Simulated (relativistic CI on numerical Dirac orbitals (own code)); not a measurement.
## Calculated levels, Ts⁶⁵⁺

Calculated at this level of theory: Dirac-Coulomb-Breit CI, KLI orbitals optimised for each configuration, model QED, unscaled Slater integrals (own radial code, finite nucleus).

Configurations in the expansion (outside the closed core [Ar] 3d10 4p6 4d10): 4s2 4f6, 4s2 4f5 5s, 4s2 4f4 5s2, 4s 4f7, 4s2 4f5 6s, 4f8, 4f6 5s2. Levels of other configurations are missing.

The lowest level is 4s2 4f6 3P_0, with 48 % of that term; Hund's rules for 4s2 4f6 give 7F with J = 0, of which the calculation keeps J, while another term leads.

```tsv
No.	Configuration	Term	J	E (cm⁻¹)	%	Next component (%)
1	4s2 4f6	3P	0	0	48	36 5D
2	4s2 4f6	5D	1	386375	55	24 3P
3	4s2 4f6	3K	6	471537	21	21 3H
4	4s2 4f6	5D	2	484381	19	17 3F
5	4s2 4f6	3F	3	517717	20	16 3G
6	4s2 4f6	3G	4	544827	17	17 3H
7	4s2 4f6	3H	5	547661	19	18 3I
8	4s2 4f6	7F	0	805164	51	19 3P
9	4s2 4f6	5D	2	810850	37	32 7F
10	4s2 4f6	5G	6	849939	27	22 5L
11	4s2 4f6	7F	3	863073	33	16 3G
12	4s2 4f6	3K	7	880390	31	25 5L
13	4s2 4f6	7F	1	890708	22	19 5F
14	4s2 4f6	7F	4	891064	26	21 3H
15	4s2 4f6	5G	5	894724	21	21 3I
16	4s2 4f6	3M	10	898811	32	25 1N
17	4s2 4f6	3I	5	911508	21	15 5K
18	4s2 4f6	1L	8	916583	27	26 3K
19	4s2 4f6	3F	2	921946	26	21 5D
20	4s2 4f6	3F	3	937711	22	15 5H
21	4s2 4f6	3F	4	940216	16	16 5H
22	4s2 4f6	3M	9	943819	29	23 3L
23	4s2 4f6	5G	2	946957	24	17 3P
24	4s2 4f6	3H	6	953054	24	23 1I
25	4s2 4f6	3G	4	957287	26	18 3F
26	4s2 4f6	3H	5	964989	28	18 5H
27	4s2 4f6	3I	6	968566	32	23 3H
28	4s2 4f6	5G	3	970087	20	19 5H
29	4s2 4f6	3K	7	975015	28	22 3L
30	4s2 4f6	3L	8	978115	30	21 3M
```

Energies count from the lowest computed level.

The mean weight of the leading LS term, summed over parents, in these 30 levels is 28 %, and that of the leading jj configuration (from the same eigenvectors) 97 %, so jj coupling describes them better and the LS labels are nominal.

At this charge energies of transitions that change n are usually good to better than 1 %, and those within a shell (Δn = 0) to a few per cent.

LS names give the leading component of a level, which can be under half, so a name can repeat, a term be missing and a line seem to break the LS rules.

Timing: the calculation behind this took 1.5 s on one thread (processor not recorded).
